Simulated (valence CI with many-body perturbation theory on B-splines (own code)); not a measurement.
Questions on Rf LXVI

Method: configuration interaction combined with many-body perturbation theory (CI+MBPT): three valence electrons over a frozen Dirac-Fock core [Kr], radial functions for each j: 7 s, 7 p, 8 d, 6 f, 4 g, 1 h, with the one-electron correlation potential Σ1 (screened to all orders), the two-electron term Σ2, the three-electron term Σ3, Breit, model QED; selected single and double excitations, second order for the rest, scaled by the run's own slope (own B-spline code, finite nucleus).

No measured spectrum was set against this ion. As an estimate, large intervals hold to a few tenths of a per cent, small ones and those within an open d or f shell to about a per cent. The list stops below the first excitations out of the core. Only levels of the ground parity were solved; by the run's estimate the other parity begins above the list, which can be wrong where configurations are misplaced.

Levels are named by their leading jj configuration (3d3/2^4 stands for four electrons in 3d with j = 3/2), which in mixed levels can hold well under half, so a name can repeat and another be missing.

Rates and lifetimes use the calculated energies. Strong lines usually hold to 10 to 20 %, long lifetimes can be off by a factor of two.

Task: What is the ground level?

Result: (4d3/2^3) J=3/2, composition 43 % 4d³ ²D + 38 % 4d³ ⁴F + 13 % 4d³ ²P, g = 0.761.

Task: What is the ionisation energy?

Result: 4579.3 eV; NIST lists 4580 ± 30 eV (theoretical).

Task: How well does LS coupling describe the low levels?

Result: Among the lowest 10 levels the leading LS term, summed over configurations, holds 53 % on average. For single configurations the figures are 53 % in LS and 100 % in jj coupling. Terms mix most in the J = 3/2 level at 872270 cm⁻¹, where the leading one holds 38 %.

Timing: the calculation behind this needed 36 s of wall time on one thread of Arm Neoverse V1. The host was shared with other jobs.
